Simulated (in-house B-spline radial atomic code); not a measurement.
Whole-atom quantities along the 9-electron series, configuration [He] 2s2 2p5. Computed with an all-electron radial atomic-structure program (B-spline basis): non-relativistic Hartree-Fock, average of the configuration, point nuclei.

For ions that NIST doesn't list, the configuration is carried over from the isoelectronic series.

This level leaves out relativity, spin-orbit splitting included, which matters for heavy ions.

| ion | Z | E/Z² (Eh) | Σ<r²> (bohr²) | n(0)/Z³ (bohr⁻³) | Lamb diamagnetic shielding (ppm) | repulsion over attraction |
| --- | --- | --- | --- | --- | --- | --- |
| Bh98+ | 107 | -1.8093 | 0.022457 | 0.70523 | 6995.72 | 0.017571 |
| Hs99+ | 108 | ? | ? | ? | ? | ? |
| Mt100+ | 109 | -1.8105 | 0.021613 | 0.70543 | 7128.85 | 0.017252 |
| Ds101+ | 110 | -1.8111 | 0.021208 | 0.70553 | 7195.42 | 0.017097 |
| Rg102+ | 111 | ? | ? | ? | ? | ? |
| Cn103+ | 112 | -1.8122 | 0.020433 | 0.70571 | 7328.55 | 0.016795 |
| Fl105+ | 114 | ? | ? | ? | ? | ? |
| Mc106+ | 115 | -1.8138 | 0.019347 | 0.70598 | 7528.24 | 0.016362 |
| Lv107+ | 116 | -1.8143 | 0.019004 | 0.70607 | 7594.8 | 0.016223 |
| Ts108+ | 117 | -1.8148 | 0.01867 | 0.70615 | 7661.37 | 0.016086 |
| Og109+ | 118 | -1.8153 | 0.018345 | 0.70624 | 7727.93 | 0.015951 |

Problem. Fill in the row of Hs99+.

Solution. E/Z² (Eh): -1.8099; Σ<r²> (bohr²): 0.022029; n(0)/Z³ (bohr⁻³): 0.70533; Lamb diamagnetic shielding (ppm): 7062.29; repulsion over attraction: 0.01741.

Problem. Fill in the row of Rg102+.

Solution. E/Z² (Eh): -1.8116; Σ<r²> (bohr²): 0.020815; n(0)/Z³ (bohr⁻³): 0.70562; Lamb diamagnetic shielding (ppm): 7261.98; repulsion over attraction: 0.016945.

Problem. Fill in the row of Fl105+.

Solution. E/Z² (Eh): -1.8133; Σ<r²> (bohr²): 0.019699; n(0)/Z³ (bohr⁻³): 0.70589; Lamb diamagnetic shielding (ppm): 7461.67; repulsion over attraction: 0.016504.

Problem. With what power of Z does the column «Σ<r²> (bohr²)» change over this range?

Solution. A fit of the logarithm of its size against log Z from Z = 107 to 118 has slope -2.07. Unscreened non-relativistic hydrogenic orbitals would give -2.

Timing: 11 timed runs behind this took 0.02 to 0.09 s of wall time each (median 0.04 s), on one thread (processor not recorded).
